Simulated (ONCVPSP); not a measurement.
**What one change does to a pseudopotential (americium, ONCV)**

| Quantity | Value |
| --- | --- |
| Element | americium |
| Generator | ONCVPSP 4.0.1 |
| Type | optimised norm-conserving Vanderbilt (ONCV) |
| Functional | PBE |
| Relativity | scalar-relativistic |
| Frozen core | [Xe] 4f14 5d10 |
| Valence charge | 17 |
| Reference configuration | 5f7 6s2 6p6 7s1.5 (charge +0.5) |
| Partial waves | 6s+7s: rc 2.45 bohr, ncon 4, nbas 7, qcut 5.5 1/bohr, 2 projectors; 6p: rc 1.65 bohr, ncon 3, nbas 7, qcut 4.6 1/bohr, 1 projector; d scattering state at 0.08 Ha: rc 2.25 bohr, ncon 4, nbas 7, qcut 4.2 1/bohr, 2 projectors, debl 3.8 Ha; 5f: rc 1.65 bohr, ncon 5, nbas 10, qcut 12.2 1/bohr, 2 projectors, debl 0.8 Ha |
| Local potential | polynomial inside 1.15 bohr (lpopt 5, dvloc0 0 Ha) |
| Core correction | Teter function, fcfact 1.75, rcfact 1.2 |

In the d channel the program set the typed energies aside and used 0.050, 3.850 Ha.

All-electron outer shells of the reference configuration (PBE, scalar-relativistic, ld1.x):

```tsv
shell	level (eV)	outermost node (bohr)	outermost maximum (bohr)
6s	-53.85	0.73	1.26
6p	-25.89	0.83	1.52
7s	-6.37	1.65	3.35
5f	-5.53	0.41	0.96
```

Change: local potential polynomial inside 1.35 bohr (lpopt 2, dvloc0 0 Ha).

Cutoffs: the cutoffs (Ha) at which the residual kinetic energy of the hardest occupied pseudo-wave falls to 1 and 0.1 mHa per electron; they do not see the model core or the augmentation charge, which bear on the density cutoff. Errors are all-electron minus pseudo energies relative to the spin-unpolarised reference configuration.

Problem. What does the change do?

Solution. The potential gets neither clearly harder nor softer (51 Ha and 73 Ha → 51 Ha and 73 Ha); the bound ghost in p, s disappears; the number of tests with a reliable result goes from 3 to 4; the errors of the 3 common tests hardly move; the range in which the s phases agree narrows (upper end 3.8 → 2.7); the range in which the p phases agree narrows (upper end 3.4 → 0.9). In the separable form a ghost depends on how the local part lies against the semilocal potential of the channel, so the choice of the local part can create or remove one.

```csv
quantity,base,changed
"cutoff, loose",51 Ha,51 Ha
"cutoff, tight",73 Ha,73 Ha
bound ghosts,"s, p",none
GHOST(+) flags under 300 eV,d at 121.1 eV,s at 88.2 eV
tests with a reliable result,3 of 4,4 of 4
"error for 5f7 6s2 6p6 7s2, meV [ΔE -2.55 eV]",+1.8,+1.8
"error for 5f7 6s2 6p6 7s1, meV [ΔE 3.84 eV]",-3.0,-3.0
"error for 5f7 6s2 6p6 7s0, meV [ΔE 15.72 eV]",-10,-10
s: phases at 2.48 bohr within 0.05 rad from the reference energy up to (Ha; the scan ends near 5),3.8,2.7
p: phases at 1.67 bohr within 0.05 rad from the reference energy up to (Ha; the scan ends near 5),3.4,0.9
d: phases at 2.28 bohr within 0.05 rad from the reference energy up to (Ha; the scan ends near 5),4.4,to the end of the scan
f: phases at 1.67 bohr within 0.05 rad from the reference energy up to (Ha; the scan ends near 5),to the end of the scan,to the end of the scan
"rms error of d²Exc/dni dnj with the model core, mHa",3.28,3.28
```

 A true bound ghost makes a file unfit for plane-wave use even where its test errors are small: the radial tests pick states by their node count and pass the ghost by.

The phases are scanned on a grid, which can step over a narrow ghost, so a range of agreement may be shorter than given.

Time and hardware: of two timed runs behind this, the shorter took 5.5 s of wall time and the longer 5.8 s, on one thread (processor not recorded).
